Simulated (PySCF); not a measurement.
C7H10.
Z-matrix (Å and degrees, PBE0-D3(BJ)/def2-SVP geometry), rows numbered from 1:
```
C 
C   1  1.3324
C   2  1.5092  1  125.03
C   3  1.5124  2  109.66  1   115.91
C   4  1.3331  3  126.09  2   131.80
C   3  1.5028  2  110.11  1  -119.12
C   6  1.3324  3  125.17  2   122.04
H   1  1.0931  2  121.46  3  -179.65
H   1  1.0950  2  121.42  3     0.58
H   2  1.0977  1  119.59  3   179.48
H   3  1.1057  2  107.65  1    -0.84
H   4  1.0969  3  114.47  2   -48.33
H   5  1.0930  4  121.09  3   179.58
H   5  1.0940  4  121.65  3     0.45
H   6  1.0978  3  115.50  2   -57.56
H   7  1.0949  6  121.43  3     0.54
H   7  1.0932  6  121.50  3  -179.36
```

Theory: PBE0-D3(BJ)/def2-SVP geometry optimisation, gas phase in PySCF 2.14.0.

Masses are those of the commonest isotopes; rigid-rotor values at the optimised geometry. The values belong to one conformer with, in the numbering `[CH2:1]=[CH:2][CH:3]([CH:4]=[CH2:5])[CH:6]=[CH2:7]`, C1–C2–C3–C4 116°, C2–C3–C4–C5 132°, C2–C3–C6–C7 122°.

What are A, B and C (MHz)?

Ia = 165.02, Ib = 232.49, Ic = 363.79 u·Å²; 505379 MHz·u·Å²/I gives A = 3062, B = 2174, C = 1389 MHz.

Classify the top.

An asymmetric top. Ray's parameter κ = (2B − A − C)/(A − C) = -0.062; −1 is the prolate and +1 the oblate limit.

Is it planar, by Δ = Ic − Ia − Ib?

Not planar: Δ = Ic − Ia − Ib = -33.71 u·Å². For a rigid frame Δ = −2 Σ m c², so Σ m c² = 16.86 u·Å² lies off the ab plane: 10.12 from hydrogen and 6.73 from heavier atoms. The atom farthest from that plane is 1.49 Å away.

Give the other two planar moments, Paa and Pbb, and the rms extents of the mass along the axes.

Paa = Σ m a² = (Ib + Ic − Ia)/2 = 215.63 and Pbb = Σ m b² = (Ia + Ic − Ib)/2 = 148.17 u·Å². With the mass M = 94.08 u, the rms extents √(P/M) along a, b and c are 1.51, 1.25, 0.42 Å.

Give the coordinates in the principal-axis frame, origin at the centre of mass.

The sense of each axis is arbitrary; atoms in the order of the calculation.
```tsv
atom	mass (u)	a (Å)	b (Å)	c (Å)
C1	12.000	-2.651	-0.127	0.156
C2	12.000	-1.461	-0.248	-0.431
C3	12.000	-0.132	-0.048	0.255
C4	12.000	0.638	-1.350	0.264
C5	12.000	1.912	-1.512	-0.090
C6	12.000	0.623	1.076	-0.398
C7	12.000	1.053	2.174	0.222
H8	1.008	-3.579	-0.291	-0.396
H9	1.008	-2.740	0.146	1.213
H10	1.008	-1.406	-0.522	-1.493
H11	1.008	-0.335	0.227	1.306
H12	1.008	0.058	-2.218	0.602
H13	1.008	2.391	-2.493	-0.045
H14	1.008	2.527	-0.670	-0.424
H15	1.008	0.813	0.955	-1.473
H16	1.008	0.884	2.328	1.292
H17	1.008	1.589	2.960	-0.316
```

Where do the levels up to J = 2 lie, in cm⁻¹?

Above 0(0,0):
J = 1: 1(0,1) 0.1188, 1(1,1) 0.1485, 1(1,0) 0.1747
J = 2: 2(0,2) 0.3453, 2(1,2) 0.3600, 2(1,1) 0.4385, 2(2,1) 0.5275, 2(2,0) 0.5387
The levels of one J sum to (2J + 1)J(J + 1)(A + B + C)/3.

The dipole components are |μa| = 0.07 D, |μb| = 0.02 D, |μc| = 0.02 D.

No PBE0-D3(BJ)/def2-SVP frequencies stand behind this structure, so it isn't proved a minimum. These are rigid-rotor constants of the computed structure; measured ground-state constants (B0) also hold zero-point vibration.

On one thread of an x86-64 server, no GPU (shared host), this took 40 s of wall time. This is the geometry optimisation.
